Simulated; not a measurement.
# Reading a saddle point

A first-order saddle point of C₂H₈AlCl, singlet, PBE0-D4/def2-TZVP, with one imaginary mode of 1337i cm⁻¹:

```json
{"atom": "Al1", "x (Å)": "-0.3207", "y (Å)": "0.6427", "z (Å)": "0.1926"}
{"atom": "H2", "x (Å)": "1.1693", "y (Å)": "1.1660", "z (Å)": "0.9202"}
{"atom": "C3", "x (Å)": "-0.2449", "y (Å)": "0.6180", "z (Å)": "-1.7409"}
{"atom": "Cl4", "x (Å)": "-1.9086", "y (Å)": "1.4596", "z (Å)": "1.3145"}
{"atom": "H5", "x (Å)": "0.9560", "y (Å)": "0.1415", "z (Å)": "1.1157"}
{"atom": "C6", "x (Å)": "0.2850", "y (Å)": "-1.1820", "z (Å)": "1.0669"}
{"atom": "H7", "x (Å)": "0.7122", "y (Å)": "0.2245", "z (Å)": "-2.0913"}
{"atom": "H8", "x (Å)": "-1.0389", "y (Å)": "-0.0099", "z (Å)": "-2.1553"}
{"atom": "H9", "x (Å)": "-0.3695", "y (Å)": "1.6216", "z (Å)": "-2.1555"}
{"atom": "H10", "x (Å)": "0.6807", "y (Å)": "-1.3548", "z (Å)": "2.0712"}
{"atom": "H11", "x (Å)": "0.8358", "y (Å)": "-1.7971", "z (Å)": "0.3531"}
{"atom": "H12", "x (Å)": "-0.7565", "y (Å)": "-1.5302", "z (Å)": "1.1090"}
```

Basis: def2-TZVPP and def2-QZVPP; cores frozen in the correlated methods. Extrapolation: Hartree–Fock as exp(−7.88 √X), correlation as X^−2.97.

Which contacts change along the imaginary mode, and what lies on either side? (A judgement: the text doesn't fix the answer.)

The calculation gives: The step is CH₄AlCl ([CH3][AlH][Cl]) + CH₄ → C₂H₆AlCl ([CH3][Al]([CH3])[Cl]) + H₂, with the molecules in contact on both sides. Shortening one way: Al1–C6, H2–H5; lengthening the same way: Al1–H2, H5–C6.
```csv
pair,one side (Å),saddle (Å),other side (Å)
Al1–C6,2.92,2.11,1.94
H2–H5,2.52,1.06,0.75
Al1–H2,1.58,1.74,2.43
H5–C6,1.10,1.48,3.04
```

Which side is lower, and how far does the saddle lie above each? (Judge from chemistry; the value comes from the calculation.)

By the calculation: The side with Al1–H2, H5–C6 short is lower by 5.70 kcal/mol; the saddle lies 37.09 kcal/mol above it and 31.39 kcal/mol above the other (CCSD(T) at an estimated basis limit (MP2 extrapolated from triple and quadruple zeta, plus CCSD(T) − MP2 in triple zeta); electronic energies).

The T1 diagnostic stays at or below 0.010.

Labels in which every atom is bracketed show which atoms are joined, not bond orders.

For scale, one of the runs: CCSD(T)/def2-TZVPP, 258 basis functions, launched by `dft run in.yaml --threads 4 --pin off --events-out ev --progress --plain --max-ram 9574MiB`. The run took 120 s on 4 CPU threads of an Arm Neoverse V1 (shared host), with 5.6 GiB of host memory at its peak.
